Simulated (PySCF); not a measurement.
# The third ionisation energy along the halogens

All values are computed (PySCF 2.14, energy differences of UHF-based or UKS calculations, no spin-orbit coupling). Values in eV. The last column holds reference values (NIST; (s) semi-empirical, (t) theoretical, else measured). Unmarked ones compare directly (S terms, centres of terms, or small fine structure); those marked * lie between the lowest fine-structure levels and include a spin-orbit shift.

| element | configurations | MP2 (valence and next inner shell) | SCS-MP2 (valence and next inner shell) | SCS-MP2 (valence) | CCSD (valence) | PBE0 | r2SCAN | reference |
| --- | --- | --- | --- | --- | --- | --- | --- | --- |
| F (def2-QZVPPD, non-relativistic) | [He] 2s2 2p3 → [He] 2s2 2p2 | 62.928 | 62.648 | 62.623 | 62.669 | 62.938 | 63.170 | 62.708 (s) * |
| Cl (def2-QZVPPD, non-relativistic) | [Ne] 3s2 3p3 → [Ne] 3s2 3p2 | 39.690 | 39.483 | 39.459 | 39.580 | 39.660 | 39.832 | 39.8 ± 0.11 (s) * |
| Br (def2-QZVPPD, non-relativistic) | [Ar] 3d10 4s2 4p3 → [Ar] 3d10 4s2 4p2 | 35.337 | 35.128 | 34.994 | 35.104 | 35.179 | 35.386 | 34.871 ± 0.019 * |
| I (def2-QZVPPD with the def2 core potential (28 electrons), ECP) | [Kr] 4d10 5s2 5p3 → [Kr] 4d10 5s2 5p2 | 30.627 | 30.426 | 30.240 | 30.350 | 30.423 | 30.600 | 29.57 ± 0.025 * |
| At (def2-QZVPPD with the def2 core potential (60 electrons), ECP) | [Xe] 4f14 5d10 6s2 6p3 → [Xe] 4f14 5d10 6s2 6p2 | 28.914 | 28.718 | 28.518 | 28.638 | 28.735 | 28.875 | 26.58 ± 0.05 (s) * |

For At a determinant mixes LS terms or the coupling is close to jj, so these rows are model values.

"Valence" correlates the outer s and p shells and, in groups 3 to 12 and the f block, the outer d or f shell, open or full, or the next shell where the ion has no valence electron left; the wider scheme adds the next inner shell.
